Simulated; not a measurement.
Input (RI-MP2/aug-cc-pVTZ): A basis named .json is the Basis Set Exchange file of that set.

Input:
```yaml
crystal:
  periodic: [false, false, false]
  atoms:
    - {symbol: Ge, position_ang: [-0.00000000, -0.00000000, -0.38851526]}
    - {symbol: F, position_ang: [0.00000000, 0.00000000, 1.38138759]}
basis:
  gaussian:
    orbitals: aug-cc-pVTZ
    fitting: {mean_field: def2-universal-jkfit, correlation: aug-cc-pVTZ-RIFIT.json}
magnetization: {spin_polarized: true, initial_magnetization: 1}
correlation: {method: mp2, electrons: outside_noble_gas}
```

End of the output:

```
WARN dft: RAYON_NUM_THREADS=1 ignored (pool sized by the plan → 1); use --threads N
Functional definition: HF
integrals: 0.03 GiB planned
343 factors; integrals over basis functions are off by at most 8.9e-1 eV
297 factors; integrals over basis functions are off by at most 1.3e2 eV
mean field: 0.21 GiB planned
mean field evaluation 1: about -59179.9775 eV, gradient 2.1e1 eV
mean field evaluation 2: about -59180.9250 eV, gradient 1.8e1 eV
mean field evaluation 4: about -59181.8357 eV, gradient 6.4e-1 eV
mean field evaluation 8: about -59180.7009 eV, gradient 6.6e0 eV
mean field -59181.84383667 eV, -2174.8926461030 hartree, gradient 1.7e-6 eV, S^2 0.767660; 2 other end points of the search recorded, 0 dependent functions left out
15 core orbitals not correlated
reference -59181.84383667 eV, -2174.8926461030 hartree; 6, 5 occupied and 84, 85 virtual orbitals, 297 factors
second order -9.11896789 eV of doubles, -0.00000000 eV of singles
Total energy: -59190.96280455 eV, -2175.2277619917 hartree
```
